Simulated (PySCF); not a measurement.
Ranking problems on computed properties.

All species are isolated and taken at one optimised geometry, non-relativistic unless stated; the electronic structure was computed with PySCF and density fitting.

The conformers computed, where there is a choice (atom-mapped SMILES and torsion angles):
- `[H]/[C:1]=[CH:2]\[C:3](=[O:4])[CH2:5][CH2:6][CH3:7]`: C1–C2–C3–O4 -1°, C2–C3–C5–C6 179°, C3–C5–C6–C7 180°
- `[CH:1]#[C:2][Si@@H:3]1[CH:4]=[C:5]([S:6][CH3:7])[SiH2:8][O:9]1`: C4–C5–S6–C7 -1°
- `[F:1][SiH2:2][Si:3]([F:4])([F:5])[F:6]`: F1–Si2–Si3–F4 -62°
- `[F:1][CH2:2][SiH2:3][Si@@H:4]([F:5])[SiH3:6]`: F1–C2–Si3–Si4 43°, C2–Si3–Si4–F5 176°

The conformers of `CC(=O)O[SiH2]O[SiH](O)O`, `C#C[SiH2]O[SiH2]S[SiH2]S` and `C#C[SiH2][C@@H]1[SiH2]SCC1=O` aren't listed.

(1) Rank by smallest rotational constant, lowest first (GFN2-xTB).
A. `[H]/[C]=C\C(=O)CCC` [radical]
B. `C[C@@H]1[CH+][C](Cl)C(Cl)=C1F` [radical]
C. `C#C[Si@@H]1C=C(SC)[SiH2]O1`
D. `F[SiH2][Si](F)(F)F`
E. `FC[SiH2][Si@@H](F)[SiH3]`

(2) Rank by HOMO energy, highest first (PBE0/pcSseg-1 at GFN2-xTB geometries).
A. `O1[Si@H](C#C)C=C(SC)[SiH2]1`
B. `C#C[SiH2]O[SiH2]S[SiH2]S`
C. `C#C[SiH2][C@@H]1[SiH2]SCC1=O`
D. `CC(=O)O[SiH2]O[SiH](O)O`

Results:

(1) C (0.508 GHz), B (0.632 GHz), E (0.813 GHz), A (1.112 GHz), D (1.317 GHz).

(2) A (-6.57 eV), C (-6.93 eV), B (-7.54 eV), D (-8.60 eV).

Timing: 8 timed runs behind this (inputs of 8 to 17 atoms) took 38 s to 2.3 min of wall time each (median 66 s), on one thread of various Arm Neoverse processors. The hosts were shared with other jobs.
